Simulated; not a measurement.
Reaction (formal exchange of groups at the Si–Al bond): `F[SiH2][AlH][Cl]` + `CC(C)(F)F` → `CC(F)(F)[SiH2]F` + `[CH3][AlH][Cl]`

Isolated molecules relaxed with PBE0-D4/def2-TZVP; ΔE leaves out vibrations. CBS: MP2 limit from def2 TZ/QZ plus the TZ coupled-cluster correction, frozen cores. One conformer a species, not always the lowest.

`F[SiH2][AlH][Cl]`:

Cartesian coordinates in Å:
```
F -1.553 1.448 0.463
Si -0.915 0.323 -0.493
Al 1.185 -0.544 0.456
Cl 1.839 0.245 2.287
H -1.933 -0.753 -0.661
H -0.703 0.941 -1.833
H 2.079 -1.659 -0.219
```

`CC(C)(F)F`:

```xyz
11

C     0.098    1.245   -0.370
C    -0.453   -0.149   -0.241
C     0.348   -1.098    0.608
F    -1.724   -0.074    0.264
F    -0.585   -0.686   -1.495
H    -0.564    1.835   -1.005
H     1.091    1.215   -0.818
H     0.163    1.713    0.612
H     1.350   -1.216    0.194
H    -0.148   -2.069    0.626
H     0.424   -0.716    1.626
```

`CC(F)(F)[SiH2]F`:

```xyz
11

C     1.398   -0.216   -0.281
C    -0.057   -0.120   -0.634
F    -0.456   -1.304   -1.202
F    -0.226    0.844   -1.605
Si   -1.271    0.329    0.779
F    -1.058   -0.723    1.963
H     1.753    0.737    0.115
H     1.969   -0.467   -1.177
H     1.549   -0.991    0.471
H    -0.943    1.680    1.288
H    -2.660    0.232    0.283
```

`[CH3][AlH][Cl]`:

```xyz
7

C    -0.602   -0.721    0.001
Al    0.545    0.840   -0.077
Cl    2.437    0.778    0.843
H    -1.554   -0.473    0.481
H    -0.148   -1.547    0.551
H    -0.844   -1.072   -1.007
H     0.166    2.195   -0.793
```

```tsv
level	ΔE (kJ/mol)
SCS-MP2/def2-QZVPP	-2.8
HF/CBS(def2)	10.1
```

Task: What does CCSD(T)/CBS give? (An estimate is asked.)

Result: Computed: +1.3 kJ/mol. The listed levels differ from it by -4.1, 8.8 kJ/mol.

Largest T1 diagnostic among the species: 0.012.

From PBE to PBE0 (25 % exact exchange), in def2-TZVPP and without D4, ΔE moves by +3.3 kJ/mol. In def2-TZVPP, CCSD(T) changes the Hartree–Fock value by −7.5 kJ/mol (the triples alone add −1.4 kJ/mol) and MP2 changes it by −15.2 kJ/mol.

CCSD(T)/CBS has its own doubt, a few kJ/mol and more with outer-core shells, so smaller differences from it don't rank the levels.

Wall-clock times of runs on species here (7 to 11 atoms): PBE0-D4/def2-TZVPP single point (4 runs), 1.7 to 3.5 s each; MP2/def2-QZVPP single point (4 runs), 9 to 26 s each; PBE0-D4/def2-TZVP relaxation (4 runs), 8 to 46 s each; PBE0-D4/def2-TZVP vibrational analysis (3 runs), 51 s to 1.8 min each; CCSD(T)/def2-TZVPP single point (4 runs), 16 s to 5.6 min each. They ran on 2 to 4 threads of various Arm Neoverse and Intel Xeon processors (where recorded). Some hosts were shared with other jobs. The program was a development build.
